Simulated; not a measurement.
## Molecular dynamics of Cl3GeHO

Input file:

```yaml
crystal:
  periodic: [false, false, false]
  atoms:
    - { symbol: Ge, position_ang: [-0.018799, -0.032419, -0.01932] }
    - { symbol: O, position_ang: [0.038702, -0.088361, 1.751312] }
    - { symbol: H, position_ang: [-0.863469, -0.131707, 2.126112] }
    - { symbol: Cl, position_ang: [2.023172, 0.009202, -0.660773] }
    - { symbol: Cl, position_ang: [-1.059892, 1.725074, -0.715154] }
    - { symbol: Cl, position_ang: [-1.026914, -1.763189, -0.822978] }
basis:
  gaussian: { orbitals: def2-SVP }
hamiltonian:
  xc: pbe
md:
  timestep: 0.5
  n_steps: 100
  ensemble: nvt_nose_hoover
  temperature: 200.0
  initial_velocities: maxwell_boltzmann
  seed: 820975
  nose_hoover: { tau: 20.0, chain_length: 1 }
```

Run as:

```bash
$ dft run input.yaml --threads 2 --pin off --max-ram 3072MiB --backend cpu --events-out ev --progress --plain --runs-dir out
```

It starts from a relaxed structure.

Output, in part (one step line in 2, the closing report, with atoms numbered from 0):

```
md step     0: t =     0.00 fs  T =   200.0 K  F+E_penalty+E_count = -96107.14060045 eV  E_kin = 0.103408 eV  conserved = -96107.03719245 eV  (26 SCF iters)
md step     2: t =     1.00 fs  T =   196.8 K  F+E_penalty+E_count = -96107.13894051 eV  E_kin = 0.101770 eV  conserved = -96107.03717113 eV  (26 SCF iters)
md step     4: t =     2.00 fs  T =   189.2 K  F+E_penalty+E_count = -96107.13495304 eV  E_kin = 0.097809 eV  conserved = -96107.03715473 eV  (26 SCF iters)
md step     6: t =     3.00 fs  T =   178.8 K  F+E_penalty+E_count = -96107.12954777 eV  E_kin = 0.092430 eV  conserved = -96107.03716371 eV  (26 SCF iters)
md step     8: t =     4.00 fs  T =   165.1 K  F+E_penalty+E_count = -96107.12238805 eV  E_kin = 0.085348 eV  conserved = -96107.03716713 eV  (26 SCF iters)
md step    10: t =     5.00 fs  T =   148.2 K  F+E_penalty+E_count = -96107.11347359 eV  E_kin = 0.076603 eV  conserved = -96107.03714190 eV  (26 SCF iters)
md step    12: t =     6.00 fs  T =   131.0 K  F+E_penalty+E_count = -96107.10435471 eV  E_kin = 0.067736 eV  conserved = -96107.03711171 eV  (26 SCF iters)
md step    14: t =     7.00 fs  T =   117.0 K  F+E_penalty+E_count = -96107.09681823 eV  E_kin = 0.060510 eV  conserved = -96107.03710766 eV  (27 SCF iters)
md step    16: t =     8.00 fs  T =   106.8 K  F+E_penalty+E_count = -96107.09115011 eV  E_kin = 0.055222 eV  conserved = -96107.03712291 eV  (27 SCF iters)
md step    18: t =     9.00 fs  T =    98.8 K  F+E_penalty+E_count = -96107.08654124 eV  E_kin = 0.051101 eV  conserved = -96107.03712286 eV  (27 SCF iters)
md step    20: t =    10.00 fs  T =    93.2 K  F+E_penalty+E_count = -96107.08302529 eV  E_kin = 0.048189 eV  conserved = -96107.03709928 eV  (22 SCF iters)
md step    22: t =    11.00 fs  T =    92.3 K  F+E_penalty+E_count = -96107.08188611 eV  E_kin = 0.047745 eV  conserved = -96107.03709094 eV  (22 SCF iters)
md step    24: t =    12.00 fs  T =    97.1 K  F+E_penalty+E_count = -96107.08353370 eV  E_kin = 0.050196 eV  conserved = -96107.03712049 eV  (26 SCF iters)
md step    26: t =    13.00 fs  T =   104.3 K  F+E_penalty+E_count = -96107.08629567 eV  E_kin = 0.053950 eV  conserved = -96107.03715093 eV  (26 SCF iters)
md step    28: t =    14.00 fs  T =   110.8 K  F+E_penalty+E_count = -96107.08841399 eV  E_kin = 0.057299 eV  conserved = -96107.03714685 eV  (26 SCF iters)
md step    30: t =    15.00 fs  T =   116.7 K  F+E_penalty+E_count = -96107.09002432 eV  E_kin = 0.060355 eV  conserved = -96107.03712801 eV  (26 SCF iters)
md step    32: t =    16.00 fs  T =   123.9 K  F+E_penalty+E_count = -96107.09211001 eV  E_kin = 0.064073 eV  conserved = -96107.03713248 eV  (26 SCF iters)
md step    34: t =    17.00 fs  T =   131.8 K  F+E_penalty+E_count = -96107.09432157 eV  E_kin = 0.068124 eV  conserved = -96107.03715974 eV  (26 SCF iters)
md step    36: t =    18.00 fs  T =   137.0 K  F+E_penalty+E_count = -96107.09495753 eV  E_kin = 0.070835 eV  conserved = -96107.03716990 eV  (26 SCF iters)
md step    38: t =    19.00 fs  T =   138.0 K  F+E_penalty+E_count = -96107.09320803 eV  E_kin = 0.071357 eV  conserved = -96107.03714316 eV  (26 SCF iters)
md step    40: t =    20.00 fs  T =   137.0 K  F+E_penalty+E_count = -96107.09029607 eV  E_kin = 0.070822 eV  conserved = -96107.03711841 eV  (25 SCF iters)
md step    42: t =    21.00 fs  T =   136.2 K  F+E_penalty+E_count = -96107.08745398 eV  E_kin = 0.070416 eV  conserved = -96107.03712969 eV  (28 SCF iters)
md step    44: t =    22.00 fs  T =   134.6 K  F+E_penalty+E_count = -96107.08411045 eV  E_kin = 0.069599 eV  conserved = -96107.03714318 eV  (26 SCF iters)
md step    46: t =    23.00 fs  T =   131.0 K  F+E_penalty+E_count = -96107.07959485 eV  E_kin = 0.067708 eV  conserved = -96107.03712099 eV  (26 SCF iters)
md step    48: t =    24.00 fs  T =   127.5 K  F+E_penalty+E_count = -96107.07515576 eV  E_kin = 0.065946 eV  conserved = -96107.03708848 eV  (26 SCF iters)
md step    50: t =    25.00 fs  T =   127.9 K  F+E_penalty+E_count = -96107.07261889 eV  E_kin = 0.066137 eV  conserved = -96107.03709023 eV  (26 SCF iters)
md step    52: t =    26.00 fs  T =   132.1 K  F+E_penalty+E_count = -96107.07188597 eV  E_kin = 0.068275 eV  conserved = -96107.03711971 eV  (26 SCF iters)
md step    54: t =    27.00 fs  T =   136.9 K  F+E_penalty+E_count = -96107.07127611 eV  E_kin = 0.070785 eV  conserved = -96107.03712427 eV  (26 SCF iters)
md step    56: t =    28.00 fs  T =   141.9 K  F+E_penalty+E_count = -96107.07046235 eV  E_kin = 0.073355 eV  conserved = -96107.03708831 eV  (27 SCF iters)
md step    58: t =    29.00 fs  T =   150.6 K  F+E_penalty+E_count = -96107.07132311 eV  E_kin = 0.077847 eV  conserved = -96107.03707245 eV  (27 SCF iters)
md step    60: t =    30.00 fs  T =   164.7 K  F+E_penalty+E_count = -96107.07468242 eV  E_kin = 0.085169 eV  conserved = -96107.03710960 eV  (26 SCF iters)
md step    62: t =    31.00 fs  T =   180.7 K  F+E_penalty+E_count = -96107.07849540 eV  E_kin = 0.093422 eV  conserved = -96107.03713850 eV  (26 SCF iters)
md step    64: t =    32.00 fs  T =   195.1 K  F+E_penalty+E_count = -96107.08103117 eV  E_kin = 0.100891 eV  conserved = -96107.03711631 eV  (28 SCF iters)
md step    66: t =    33.00 fs  T =   209.9 K  F+E_penalty+E_count = -96107.08335292 eV  E_kin = 0.108541 eV  conserved = -96107.03708664 eV  (26 SCF iters)
md step    68: t =    34.00 fs  T =   228.0 K  F+E_penalty+E_count = -96107.08702573 eV  E_kin = 0.117897 eV  conserved = -96107.03710184 eV  (26 SCF iters)
md step    70: t =    35.00 fs  T =   247.6 K  F+E_penalty+E_count = -96107.09108417 eV  E_kin = 0.128023 eV  conserved = -96107.03714356 eV  (26 SCF iters)
md step    72: t =    36.00 fs  T =   263.6 K  F+E_penalty+E_count = -96107.09292322 eV  E_kin = 0.136273 eV  conserved = -96107.03714960 eV  (26 SCF iters)
md step    74: t =    37.00 fs  T =   274.0 K  F+E_penalty+E_count = -96107.09177513 eV  E_kin = 0.141688 eV  conserved = -96107.03711396 eV  (26 SCF iters)
md step    76: t =    38.00 fs  T =   281.6 K  F+E_penalty+E_count = -96107.08917786 eV  E_kin = 0.145576 eV  conserved = -96107.03710570 eV  (25 SCF iters)
md step    78: t =    39.00 fs  T =   286.5 K  F+E_penalty+E_count = -96107.08541854 eV  E_kin = 0.148108 eV  conserved = -96107.03714192 eV  (26 SCF iters)
md step    80: t =    40.00 fs  T =   284.9 K  F+E_penalty+E_count = -96107.07856792 eV  E_kin = 0.147301 eV  conserved = -96107.03715122 eV  (26 SCF iters)
md step    82: t =    41.00 fs  T =   275.7 K  F+E_penalty+E_count = -96107.06815700 eV  E_kin = 0.142568 eV  conserved = -96107.03710538 eV  (26 SCF iters)
md step    84: t =    42.00 fs  T =   263.8 K  F+E_penalty+E_count = -96107.05677552 eV  E_kin = 0.136380 eV  conserved = -96107.03706111 eV  (26 SCF iters)
md step    86: t =    43.00 fs  T =   253.9 K  F+E_penalty+E_count = -96107.04696294 eV  E_kin = 0.131285 eV  conserved = -96107.03706746 eV  (27 SCF iters)
md step    88: t =    44.00 fs  T =   245.7 K  F+E_penalty+E_count = -96107.03835005 eV  E_kin = 0.127028 eV  conserved = -96107.03709795 eV  (26 SCF iters)
md step    90: t =    45.00 fs  T =   235.8 K  F+E_penalty+E_count = -96107.02914969 eV  E_kin = 0.121930 eV  conserved = -96107.03708500 eV  (26 SCF iters)
md step    92: t =    46.00 fs  T =   225.6 K  F+E_penalty+E_count = -96107.02000310 eV  E_kin = 0.116650 eV  conserved = -96107.03702494 eV  (26 SCF iters)
md step    94: t =    47.00 fs  T =   221.3 K  F+E_penalty+E_count = -96107.01414160 eV  E_kin = 0.114412 eV  conserved = -96107.03700494 eV  (26 SCF iters)
md step    96: t =    48.00 fs  T =   225.1 K  F+E_penalty+E_count = -96107.01262735 eV  E_kin = 0.116382 eV  conserved = -96107.03705970 eV  (26 SCF iters)
md step    98: t =    49.00 fs  T =   231.5 K  F+E_penalty+E_count = -96107.01242445 eV  E_kin = 0.119686 eV  conserved = -96107.03710465 eV  (26 SCF iters)
md step   100: t =    50.00 fs  T =   235.4 K  F+E_penalty+E_count = -96107.01088447 eV  E_kin = 0.121706 eV  conserved = -96107.03708377 eV  (28 SCF iters)
Total energy: -96107.01091296 eV, -3531.8675073796 hartree
Atom 0 at    -0.080374    -0.055707    -0.030201 Å, force     1.728890     0.879665     0.304646 eV/Å
Atom 1 at    -0.061710    -0.069809     1.765100 Å, force    -0.590037    -0.456716    -0.545840 eV/Å
Atom 2 at    -0.858169    -0.617359     1.975535 Å, force     0.374057     0.215620     0.306119 eV/Å
Atom 3 at     2.020625     0.055964    -0.723648 Å, force    -0.824296    -0.157017     0.315260 eV/Å
Atom 4 at    -0.945807     1.799131    -0.684367 Å, force    -0.278029    -0.073319    -0.130647 eV/Å
Atom 5 at    -0.967130    -1.830858    -0.770538 Å, force    -0.410585    -0.408234    -0.249539 eV/Å
Dipole moment:    -0.372737    -0.226666     0.119655 e Å
```

The run went to its last step. The conserved energy stayed within 0.032 meV per atom of its start (net change 0.018 meV per atom), so the integration is sound. The mean temperature of the second half is 10 % above the set value. A run of 0.05 ps of so small a system gives no equilibrium averages.

The same pairs are bonded in the first frame and the last. Pairs count as bonded within 1.25 times the sum of covalent radii (0.12 Å more for H–H).

Last frame:

```xyz
6
Properties=species:S:1:pos:R:3
Ge -0.080 -0.056 -0.030
O -0.062 -0.070 1.765
H -0.858 -0.617 1.976
Cl 2.021 0.056 -0.724
Cl -0.946 1.799 -0.684
Cl -0.967 -1.831 -0.770
```

The run took 3 min on 2 threads of Arm Neoverse V1, on a shared host, peak memory 0.15 GiB.
